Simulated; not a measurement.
The gradient vanishes at this geometry of TiH4 (point group Td).

```xyz
5

Ti     0.0000     0.0000     0.0000
H      0.0000     0.0000     1.6925
H      1.5957     0.0000    -0.5641
H     -0.7979     1.3819    -0.5641
H     -0.7979    -1.3819    -0.5641
```
Charge 0, spin multiplicity 1.

Is this stationary point a minimum or a saddle point for Hartree-Fock/def2-TZVP, restricted as run? Give the evidence from the Hessian.

Minimum. Vibrational wavenumbers (cm⁻¹): 542, 542, 542, 630, 630, 1803, 1803, 1803, 1946.
